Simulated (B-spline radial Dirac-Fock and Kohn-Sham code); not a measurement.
Satellites and hypersatellites of the K lines of At³¹⁺

System: the At³¹⁺ ion in the configuration [Kr] 4d10 4f8.

The computed values come from an atomic code on a B-spline grid: ΔSCF Dirac-Fock with Breit, self-energy and vacuum polarisation, finite nucleus, configuration average. Each two-hole energy is an average over J within one jj subconfiguration, not an observable level; in light atoms, where LS coupling holds, the j-resolved values are not observed lines, and for a K spectator the Kα1 hypersatellite is nearly forbidden. Correlation energy is missing from these numbers.

Lines without a spectator: Kα2 (K-L2) 78948.6 eV, Kα1 (K-L3) 81519.4 eV, Kβ3 (K-M2) 91741.3 eV, Kβ1 (K-M3) 92330.4 eV. Shifts in eV with one spectator hole (a dash: not computed, or left out as unreliable):

| spectator hole | Kα2 | Kα1 | Kβ3 | Kβ1 |
| --- | --- | --- | --- | --- |
| K (1s) | +1222.4 | +1349.2 | +1594.3 | +1624.8 |
| L2 (2p1/2) | +166.0 | +233.3 | – | +420.3 |
| L3 (2p3/2) | +106.5 | +124.2 | +284.6 | – |
| M2 (3p1/2) | – | +39.6 | +71.8 | +85.6 |
| M3 (3p3/2) | +17.86 | – | +55.0 | +57.4 |
| M4 (3d3/2) | +5.86 | +2.91 | – | – |
| M5 (3d5/2) | -0.31 | +4.88 | – | – |
